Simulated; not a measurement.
Q: Np IV, configuration [Rn] 5f3 6d1 (not the ground configuration). Calculated with a radial shooting solver on a logarithmic mesh with Libxc functionals: scalar-relativistic Kohn-Sham, BLYP, spin-polarised, spherical densities, finite nucleus; open shells are filled with parallel spins first (spin-orbit coupling, left out, can overturn this in heavy ions); Fermi nuclear charge, rms radius 5.7436 fm. Some entries of the table are withheld. Estimate them.

orbital  occ.  eigenvalue (eV)  <r^2> (bohr^2)
1s down     1        -119062.3       0.0002540
1s up       1        -119062.3       0.0002540
2s up       1        -22380.90        0.003789
2s down     1        -22380.87        0.003789
2p up       3        -18543.20        0.003405
2p down     3        -18543.17        0.003405
3s up       1        -5693.535         0.02426
3s down     1        -5693.215         0.02426
3p up       3        -4630.454         0.02611
3p down     3        -4630.120         0.02611
3d up       5        -3719.875         0.02176
3d down     5        -3719.606         0.02176
4s up       1        -1481.933          0.1118
4s down     1        -1481.708          0.1118
4p up       3        -1134.581          0.1308
4p down     3        -1134.390          0.1308
4d up       5        -789.2245          0.1425
4d down     5        -789.0144          0.1425
4f up       7        -425.1571          0.1411
4f down     7        -424.8333          0.1410
5s up       1        -353.9970          0.4763
5s down     1        -352.8926          0.4751
5p up       3        -245.9134          0.6061
5p down     3        -244.4781          0.6041
5d up       5        -133.0725          0.8377
5d down     5        -131.3131          0.8346
6s up       1         -76.7457           2.231
6s down     1         -74.8163           2.242
6p up       3              (1)             (2)
6p down     3              (3)             (4)
5f up       3              (5)           2.003
5f down     0              (6)           2.045
6d up       1         -24.4120           6.641
6d down     0         -23.2515           6.966

A: 
(1) 6p up eigenvalue (eV): -49.6873
(2) 6p up <r^2> (bohr^2): 3.289
(3) 6p down eigenvalue (eV): -47.9883
(4) 6p down <r^2> (bohr^2): 3.332
(5) 5f up eigenvalue (eV): -31.3698
(6) 5f down eigenvalue (eV): -29.4361

The calculation behind this took 0.45 s (wall time) on one thread (processor not recorded).
